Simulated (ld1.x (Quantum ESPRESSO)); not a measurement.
**Bi (Z = 83): PAW pseudisation with LDA (PZ), scalar-relativistic reference atom.**

ld1.x (Quantum ESPRESSO) 7.5 input, shortened:

```
&input
   title='Bi', zed=83., rel=1, dft='PZ', iswitch=3,
   config='[Xe] 4f14 5d10 6s2 6p3'
 /
 &inputp
   pseudotype=3, lpaw=.true., tm=.true., lloc=-1, rcloc=1.45,
   nlcc=.true., new_core_ps=.true.,
   which_augfun='PSQ', rmatch_augfun_nc=.true.
 /
4
6S  1  0   2.00   0.00  1.80  2.15  0.0
6S  1  0   0.00  -0.15  1.80  2.15  0.0
6P  2  1   3.00   0.00  1.35  1.85  0.0
6P  2  1   0.00   0.60  1.35  1.85  0.0
 &test
   configts(1)='6s2 6p3'
 /
```

(1) Does the generator finish with these settings?

Results:

(1) No. ld1.x (Quantum ESPRESSO) 7.5 stopped with "run_pseudo: Errors in PS-KS equation": the pseudo-atom solver did not find the valence states with the expected number of nodes, which is the usual sign of a ghost state. Before that it printed "Warning: n=2, l=1 expected 0 nodes, found 1".

Cost: the calculation behind this lasted 0.71 s of wall time on one thread (processor not recorded).
